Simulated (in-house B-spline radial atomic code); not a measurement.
# Ionising Pa⁷⁺ with different functionals

Computed with a B-spline radial code for spherical atoms: scalar-relativistic (spin-free X2C) Hamiltonian, Fermi nucleus of rms radius 5.69952 fm, spin-polarised at highest spin, spherical fractional occupations for the functionals, and exact exchange of hybrids averaged over the configuration. The ionisation energy is the difference of two self-consistent energies, [Xe] 4f14 5d10 6s2 6p4 → [Xe] 4f14 5d10 6s2 6p3, without Breit or QED terms; ε is the level of the shell that loses the electron (its least bound occupied spin orbital). There is no spin-orbit coupling in this Hamiltonian.

```csv
method,rung,ΔSCF (eV),-ε(6p) (eV)
PBE0,global hybrid,?,?
B3LYP,global hybrid,?,?
TPSSh,global hybrid,101.17,95.61
M06-2X,global hybrid,101.08,98.13
BHandHLYP,global hybrid,101.37,98.25
r2SCAN0,global hybrid,100.88,96.53
B97-1,global hybrid,101.57,96.43
HSE06,range-separated hybrid,101.41,96.30
wB97X,range-separated hybrid,101.68,99.43
CAM-B3LYP,range-separated hybrid,101.70,98.42
LC-wPBE,range-separated hybrid,101.51,99.88
```

Task: What does PBE0 give?

Result: ΔSCF 101.36 eV, and -ε(6p) = 96.70 eV.

Task: What does B3LYP give?

Result: ΔSCF 101.65 eV, and -ε(6p) = 96.53 eV.

Task: Among the functionals, which spreads more, the ΔSCF values or the orbital energies?

Result: The orbital energies: ΔSCF values span about 0.82 eV and the orbital energies 4.27 eV; here energy differences depend much less on the functional than eigenvalues do.

Task: How do they compare with the NIST value?

Result: NIST lists 99 eV ± 2.1 (tabulated theory, ground level to ground level). Errors run from +1.98 to +2.80 eV; all lie within about twice that uncertainty, so the table can't rank the methods.

Cost: 11 timed runs behind this took 0.69 to 8.2 s of wall time each (median 0.95 s), on one thread (processor not recorded).
